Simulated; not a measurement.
Reactions of C3H9B (`BC(C)C`).

Isolated molecules relaxed with PBE0-D4/def2-TZVP; ΔE leaves out vibrations. CCSD(T)/CBS is the MP2 limit (def2-TZVPP, def2-QZVPP) plus CCSD(T) − MP2 in def2-TZVPP, frozen cores. This one scheme is used for every species. Functionals use def2-TZVPP. Open shells (•) are unrestricted, without spin–orbit coupling. For Ge outer-core shells are correlated without core-valence functions, which leaves a few kJ/mol of doubt a bond. Scalar relativity is left out up to krypton. Each species was taken in one conformer, which may not be the lowest.

```json
{"reaction": "`BC(C)C` + `CCO` → `BOCC` + `CCC`", "HF/CBS(def2) (kcal/mol)": "-39.9", "PBE0-D4 (kcal/mol)": "-37.2"}
{"reaction": "`BC(C)C` + `C=C=N` → `BC(C)N=C=C` + CH₄", "HF/CBS(def2) (kcal/mol)": "0.7", "PBE0-D4 (kcal/mol)": "0.9"}
{"reaction": "`BC(C)C` → BH₃ + `C=CC`", "HF/CBS(def2) (kcal/mol)": "23.9", "PBE0-D4 (kcal/mol)": "36.7"}
{"reaction": "`BC(C)C` → `[BH2]`• + `C[CH]C`•", "HF/CBS(def2) (kcal/mol)": "72.6", "PBE0-D4 (kcal/mol)": "100.0"}
{"reaction": "`BC(C)C` → `CB(C)C`", "HF/CBS(def2) (kcal/mol)": "-25.5", "PBE0-D4 (kcal/mol)": "-28.5"}
{"reaction": "`BC(C)C` + `C=C([SiH3])S` → `BSC(=C)[SiH3]` + `CCC`", "HF/CBS(def2) (kcal/mol)": "-25.0", "PBE0-D4 (kcal/mol)": "-28.0"}
{"reaction": "`BC(C)C` + `COC[SiH2]F` → `B[SiH2]COC` + `CC(C)F`", "HF/CBS(def2) (kcal/mol)": "47.8", "PBE0-D4 (kcal/mol)": "45.6"}
{"reaction": "`BC(C)C` + `[OH][GeH3]` → `[BH2][GeH2][OH]` + `CCC`", "HF/CBS(def2) (kcal/mol)": "0.7", "PBE0-D4 (kcal/mol)": "1.2"}
{"reaction": "`BC(C)C` + `CB[SiH2]S` → `BS[SiH2]BC` + `CCC`", "HF/CBS(def2) (kcal/mol)": "-21.8", "PBE0-D4 (kcal/mol)": "-24.5"}
{"reaction": "`BC(C)C` + `OB(O)F` → `CC(C)OB(O)F` + BH₃", "HF/CBS(def2) (kcal/mol)": "12.1", "PBE0-D4 (kcal/mol)": "16.9"}
```

Question: Give the CCSD(T)/CBS values in the same order. (Estimate.)

Answer: The calculation gave: -37.9, 0.8, 32.2, 103.5, -27.1, -27.5, 48.7, 0.7, -24.0, 15.4 kcal/mol.

Largest T1 diagnostic: 0.015, for `C=C=N`.

Wall times of runs on species here (3 to 15 atoms): PBE0-D4/def2-TZVPP single point (23 runs), 0.25 to 8 s each on 2 to 4 threads, plus one NVIDIA H100 GPU for one of the runs; PBE0-D4/def2-TZVP vibrational analysis (17 runs), 1.7 s to 5.3 min each on 2 to 4 threads. They ran on various AMD EPYC, Arm Neoverse and Intel Xeon processors (where recorded). Some hosts and some GPUs were shared with other jobs. The program was a development build.
